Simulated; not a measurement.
A geometry optimisation was started from the structure below. WH6, start shape: trigonal prismatic.

```xyz
7

W      0.0000     0.0000     0.0000
H      1.5248     0.0000     1.3255
H     -0.7624     1.3205     1.3255
H     -0.7624    -1.3205     1.3255
H      1.5248     0.0000    -1.3255
H     -0.7624     1.3205    -1.3255
H     -0.7624    -1.3205    -1.3255
```
Charge 0, spin multiplicity 1.

Level of theory: CCSD(T)/def2-TZVP with def2 ECPs, restricted, no frozen orbitals.

After 5 energy evaluations the energy has fallen by 61.4 kcal/mol and the intended bonds are there, in a shape that is trigonal prismatic. The end point (D3h): saddle of order 3, 1173i, 398i, 398i cm⁻¹. The lowest imaginary mode moves all six hydrogens equally, closing one H₃ triangle and opening the other. The symmetry of the start probably held the run here.
Displaced along the imaginary mode, the structure relaxes by a further 30.0 kcal/mol and now the bonds are those of the previous point, in a shape that is six-coordinate with largest angles of 120° and 120° (now against before: H–W 1.67/1.71 against 1.73 Å; sorted bond angles differing by up to 27°). The end point (C3v): minimum.

Final geometry:
```xyz
7

W      0.0000     0.0000    -0.2557
H      0.9958     0.0000     1.0826
H     -0.4979     0.8624     1.0826
H     -0.4979    -0.8624     1.0826
H      1.6553     0.0000    -0.6991
H     -0.8277     1.4335    -0.6991
H     -0.8277    -1.4335    -0.6991
```

Frozen orbitals beyond the core potentials: 0. Spin–orbit coupling is left out, which matters for heavy atoms. Bonds are judged by distance (1.2 times the sum of covalent radii, 1.32 for bridging hydrogen, 1.5 where pieces are held stiffly; atoms across a flat four-ring of two O, N, S or halogen bridges, and doubly bridged s-block atoms, are not joined).
